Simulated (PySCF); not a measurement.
Species: C₈H₅F₃.
Numbering: `[CH2:1]=[CH:2][CH2:3][C:4]#[C:5][C:6]#[C:7][C:8]([F:9])([F:10])[F:11]` (hydrogens: H12, H13 on C1; H14 on C2; H15, H16 on C3)

Structure used (PBE0-D3(BJ)/def2-SVP), in Å, numbered top down from 1:
```
atom  x, y, z in Å
C1    -3.6769    0.2582    1.5788
C2    -2.7927    0.6740    0.6747
C3    -2.1815   -0.2127   -0.3787
C4    -0.7282   -0.2238   -0.3348
C5     0.4887   -0.2114   -0.2806
C6     1.8555   -0.2018   -0.2298
C7     3.0705   -0.1903   -0.1881
C8     4.5335   -0.1731   -0.1331
F9     4.9923   -1.0561    0.7543
F10    5.0652   -0.4757   -1.3180
F11    4.9865    1.0299    0.2200
H12   -4.0117   -0.7832    1.6187
H13   -4.1010    0.9463    2.3142
H14   -2.4676    1.7203    0.6636
H15   -2.4924    0.1317   -1.3828
H16   -2.5577   -1.2444   -0.2748
```

Level: CAM-B3LYP/def2-SVPD in PySCF, non-relativistic, on one gas-phase PBE0-D3(BJ)/def2-SVP geometry that isn't relaxed in the solvent. The solvent is an IEF-PCM continuum (Bondi radii, 1.10 Å for H, scaled by 1.2). Specific hydrogen bonds and non-electrostatic terms are outside this model.

Gas phase at CAM-B3LYP/def2-SVPD: HOMO -9.04 eV, LUMO -0.37 eV, dipole 4.40 D.

What does the continuum do to the energy, the frontier levels and the dipole at CAM-B3LYP/def2-SVPD in acetonitrile and dimethylsulfoxide?

| solvent | ε | E(solvent) − E(gas) (kcal/mol) | polarisation term (kcal/mol) | distortion of the solute (kcal/mol) | HOMO (eV) | LUMO (eV) | dipole (D) |
| --- | --- | --- | --- | --- | --- | --- | --- |
| acetonitrile | 35.69 | -3.67 | -4.23 | 0.56 | -8.92 | -0.32 | 5.42 |
| dimethylsulfoxide | 46.83 | -3.71 | -4.28 | 0.57 | -8.92 | -0.32 | 5.43 |

The first energy column is the sum of the next two and covers electrostatics alone. The atom shares or the degeneracy of the HOMO differ from the gas phase in acetonitrile and dimethylsulfoxide, so that column needn't follow one orbital. From acetonitrile to dimethylsulfoxide the lowering changes by a factor 1.01, Onsager's factor (ε − 1)/(2ε + 1) by 1.01 and ε itself by 1.3.

Which radius a makes the point-dipole formula ΔE = −[(ε − 1)/(2ε + 1)]·μ²/a³ give the value in dimethylsulfoxide, with the gas-phase dipole?

μ = 1.730 au and |ΔE| = 0.00592 Eh give a = 3.31 Å; the farthest nucleus lies 5.31 Å from the centroid of the nuclei, so such a sphere wouldn't even hold the nuclei. The formula assumes a rigid point dipole at the centre of a sphere.

Give the dipole vector in the frame of the coordinates (D, pointing from negative to positive charge), gas and dimethylsulfoxide.

Gas (-4.40, 0.04, -0.12), solvent (-5.42, -0.03, -0.31). Its length changes by +23 % and its direction by 2°.

How does the static polarisability (CAM-B3LYP/def2-SVPD, frozen core, with the continuum's full static response) change?

```
           medium  isotropic (au)  principal values (au)  ⟨r²⟩ of the electrons (bohr²)
              gas           108.7      70.1, 74.8, 181.2                         3656.5
     acetonitrile           140.5      93.3, 99.7, 228.6                         3654.8
dimethylsulfoxide           141.0     93.7, 100.1, 229.1                         3654.7
```

The isotropic value in dimethylsulfoxide is 1.30 times the gas-phase one; no cavity-field correction is applied. ⟨r²⟩ is taken about the centre of nuclear charge.

Time: 51 s of wall time; peak memory 1.5 GiB. Hardware: one thread of an Intel Xeon 6975P-C, on a shared host. This is the whole response run at CAM-B3LYP/def2-SVPD in dimethylsulfoxide, SCF included.
